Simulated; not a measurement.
The nobelium ion No47+, configuration [Kr] 4d10 4f9 (the NIST ground configuration).

Calculated with a radial shooting solver on a logarithmic mesh with Libxc functionals: Dirac Kohn-Sham, PBE, spin-unpolarised, spherical densities, finite nucleus; open shells fill j = l - 1/2 first; Fermi nuclear charge, rms radius 5.9 fm (estimated from 0.836 A^(1/3) + 0.57 fm).

Energy parts (eV):
part                       energy
total                  -963202.02
kinetic                1267491.36
electron-nucleus      -2449800.96
Hartree                 232698.62
exchange-correlation    -13591.04

Orbitals (lengths in bohr, moments of r in powers of bohr; r(max) is where P^2 peaks):
| orbital | occ. | eigenvalue (eV) | r(max) | <r> | small-component weight |
|---|---|---|---|---|---|
| 1s1/2 | 2 | -151501.3 | 0.006636 | 0.01162 | 1.63e-01 |
| 2s1/2 | 2 | -31088.38 | 0.04113 | 0.04783 | 3.93e-02 |
| 2p1/2 | 2 | -30207.00 | 0.02830 | 0.03803 | 3.96e-02 |
| 2p3/2 | 4 | -23715.25 | 0.03863 | 0.04971 | 3.18e-02 |
| 3s1/2 | 2 | -9541.207 | 0.1168 | 0.1249 | 1.38e-02 |
| 3p1/2 | 2 | -9128.820 | 0.1072 | 0.1164 | 1.38e-02 |
| 3p3/2 | 4 | -7580.462 | 0.1273 | 0.1370 | 1.15e-02 |
| 3d3/2 | 4 | -6937.201 | 0.09699 | 0.1173 | 1.14e-02 |
| 3d5/2 | 6 | -6643.487 | 0.1021 | 0.1232 | 1.08e-02 |
| 4s1/2 | 2 | -3881.707 | 0.2552 | 0.2627 | 5.51e-03 |
| 4p1/2 | 2 | -3688.631 | 0.2497 | 0.2584 | 5.43e-03 |
| 4p3/2 | 4 | -3230.560 | 0.2849 | 0.2931 | 4.62e-03 |
| 4d3/2 | 4 | -2929.492 | 0.2697 | 0.2829 | 4.42e-03 |
| 4d5/2 | 6 | -2845.373 | 0.2790 | 0.2922 | 4.24e-03 |
| 4f5/2 | 6 | -2462.974 | 0.2273 | 0.2674 | 3.92e-03 |
| 4f7/2 | 3 | -2437.602 | 0.2311 | 0.2715 | 3.84e-03 |

The highest occupied level is 4f7/2 at -2437.6 eV. Summed over all electrons, <r^2> = 2.741 bohr^2, which gives a Langevin (diamagnetic) susceptibility term of -2.17 x 10^-6 cm^3/mol. The electron density at the nucleus is 1.445e+07 e/bohr^3.

Run time: the calculation behind this took 0.12 s on one thread (processor not recorded).
